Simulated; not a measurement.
Values are calculated unless marked as measured or tabulated.
Q: All-electron atom: Np+ in [Rn] 5f4 6d1 7p1 (not the ground configuration). Level of theory: scalar-relativistic Kohn-Sham, SCAN, spin-polarised, spherical densities, finite nucleus; open shells are filled with parallel spins first (spin-orbit coupling, left out, can overturn this in heavy ions); meta-GGA in the generalised Kohn-Sham scheme; Fermi nuclear charge, rms radius 5.7436 fm (a radial shooting solver on a logarithmic mesh with Libxc functionals). Some entries of the table are withheld. Estimate them.

orbital,occ.,eigenvalue (hartree),<1/r> (bohr^-1)
1s up,1,-4379.063,125.0
1s down,1,-4379.062,125.0
2s up,1,-823.8250,29.50
2s down,1,-823.8237,29.50
2p up,3,-682.1659,24.49
2p down,3,-682.1646,24.49
3s up,1,-209.5938,10.87
3s down,1,-209.5807,10.87
3p up,3,-170.2090,9.464
3p down,3,-170.1941,9.464
3d up,5,-136.4141,8.760
3d down,5,-136.4009,8.760
4s up,1,-54.30704,4.741
4s down,1,-54.29548,4.741
4p up,3,-41.39740,4.168
4p down,3,-41.38659,4.167
4d up,5,-28.51191,3.762
4d down,5,-28.49872,3.762
4f up,7,-14.97744,3.417
4f down,7,-14.95718,3.418
5s up,1,-12.40168,2.137
5s down,1,-12.36145,2.139
5p up,3,-8.40582,1.846
5p down,3,-8.35132,1.850
5d up,5,-4.20204,(1)
5d down,5,-4.12247,(2)
6s up,1,(3),0.9162
6s down,1,(4),0.9059
6p up,3,-1.18925,0.7249
6p down,3,-1.13744,0.7263
5f up,4,-0.46467,0.9683
6d up,1,-0.35289,0.4543
7p up,1,-0.23604,0.2568

A: 
(1) 5d up <1/r> (bohr^-1): 1.536
(2) 5d down <1/r> (bohr^-1): 1.540
(3) 6s up eigenvalue (hartree): -2.14212
(4) 6s down eigenvalue (hartree): -2.09552

Time and hardware: the calculation behind this took 0.51 s of wall time on one thread of Arm Neoverse N1. The host was shared, so the time is rough.
